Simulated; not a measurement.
A set of 12 reactions (ligand exchange), with CCSD(T)/CBS values in kJ/mol:

```
                                                                reaction      ΔE
                     `BC1(C)C=N1` + `C=C(S)Cl` → `BSC(=C)Cl` + `CC1C=N1`   -81.8
                    `N[SiH]([SiH3])S` + CH₃OH → `CO[SiH](N)[SiH3]` + H₂S   -39.8
                                 `BCC(F)S` + `N#CO` → `BOC#N` + `CC(F)S`  -119.2
 `C[SiH2]B(O)O` + `O[Si](Cl)(Cl)Cl` → `OB(O)O[Si](Cl)(Cl)Cl` + `C[SiH3]`  -155.5
       `N#C[Si](F)(Cl)Cl` + `O[SiH2]O` → `O[SiH2]O[Si](F)(Cl)Cl` + `C#N`  -108.2
                             `CN[SiH](N)O` + H–F → `N[SiH](O)F` + CH₃NH₂   -89.0
                    `C[O][Bi]([F])[F]` + HCl → `C[O][Bi]([F])[Cl]` + H–F   -33.7
              `[Li][S]C` + `C[Si](C)(C)O` → `[Li][O][Si](C)(C)C` + CH₃SH   -38.1
`O[SiH](O)S[SiH3]` + `[OH][GaH][F]` → `[F][GaH][O][SiH3]` + `O[SiH](O)S`   -39.0
      `[OH][SnH2][AlH2]` + `N[SiH3]` → `[OH][SnH2][NH][SiH3]` + `[AlH3]`    19.1
          `C[Se][AlH2]` + `O[SiH](O)O` → `O[SiH](O)[O][AlH2]` + `C[SeH]`   -37.9
               `[F][SnH2][CH2]Cl` + `N=C=O` → `O=C=[N][SnH2][F]` + `CCl`   -71.3
```

Computed with an electronic-structure code on PBE0-D4/def2-TZVP structures; ΔE is electronic, products minus reactants. CBS: MP2 limit from def2 TZ/QZ plus the TZ coupled-cluster correction, frozen cores. This one scheme is used for every species. DFT in def2-TZVPP. B3LYP here is the variant with VWN-RPA as its local correlation; programs differ in this. def2 core potentials past Kr. For Bi, Ga, Li, Se, Sn outer-core shells are correlated without core-valence functions, which leaves a few kJ/mol of doubt a bond. Scalar relativity is left out up to krypton. Each species was taken in one conformer, which may not be the lowest. Close contacts that the SMILES don't draw, and that count in the energies: S···B 2.15 Å in `BCC(F)S`.

(1) Give the mean, mean absolute and largest difference (level minus CCSD(T)/CBS, kJ/mol) for: PBE-D4, r2SCAN-D4, ωB97X-V, ωB97M-V, B2PLYP, PBE, B3LYP, CCSD/def2-TZVPP, CCSD(T)/def2-TZVPP, HF/def2-QZVPP, SCS-MP2/def2-QZVPP, HF/CBS(def2), MP2/CBS(def2), CCSD/CBS(def2). (An estimate is asked.)

The largest T1 diagnostic in the set is 0.018, for `N=C=O` (customary mark 0.02).

CCSD(T)/CBS is a level of theory with its own doubt, and the functionals carry their triple-zeta basis error, so these figures describe this set and don't rank the functionals.

## Answers

(1) The program gave:
```
             level   mean  mean absolute  largest
            PBE-D4   11.0           11.8     27.9
         r2SCAN-D4    3.0            4.5     13.2
           ωB97X-V   -0.1            2.4      9.5
           ωB97M-V    0.4            2.5      5.4
            B2PLYP   -2.7            5.0     -9.3
               PBE   11.3           12.6     23.8
             B3LYP   -1.6            6.5    -13.8
   CCSD/def2-TZVPP   -3.8            4.1     -8.3
CCSD(T)/def2-TZVPP   -1.6            2.3     -4.1
     HF/def2-QZVPP  -16.7           19.4    -56.9
SCS-MP2/def2-QZVPP   -3.6            4.5     -7.4
      HF/CBS(def2)  -16.8           19.6    -57.2
     MP2/CBS(def2)    0.5            2.8     -6.4
    CCSD/CBS(def2)   -2.2            2.8     -8.4
```

Wall-clock times of runs on species here (2 to 15 atoms): PBE-D4/def2-TZVPP single point (47 runs), 0.2 to 8 s each on 2 to 4 threads, plus one NVIDIA H100 GPU for 4 of the runs; r2SCAN-D4/def2-TZVPP single point (47 runs), 0.45 to 13 s each on 2 to 4 threads, plus one NVIDIA H100 GPU for 4 of the runs; wB97X-V/def2-TZVPP single point (47 runs), 0.4 to 19 s each on 2 to 4 threads, plus one NVIDIA H100 GPU for 4 of the runs; MP2/def2-QZVPP single point (32 runs), 4.3 to 46 s each on 2 to 4 threads, plus one NVIDIA H100 GPU for 5 of the runs; CCSD(T)/def2-TZVPP single point (47 runs), 0.25 s to 8.7 min each on 2 to 4 threads, plus one NVIDIA H100 GPU for 8 of the runs; PBE0-D4/def2-TZVP vibrational analysis (39 runs), 1.2 s to 4.3 min each on 2 to 4 threads, plus one NVIDIA H100 GPU for 3 of the runs. They ran on various AMD EPYC, Arm Neoverse and Intel Xeon processors (where recorded). Some hosts and some GPUs were shared, so the times are rough. The program was a development build.
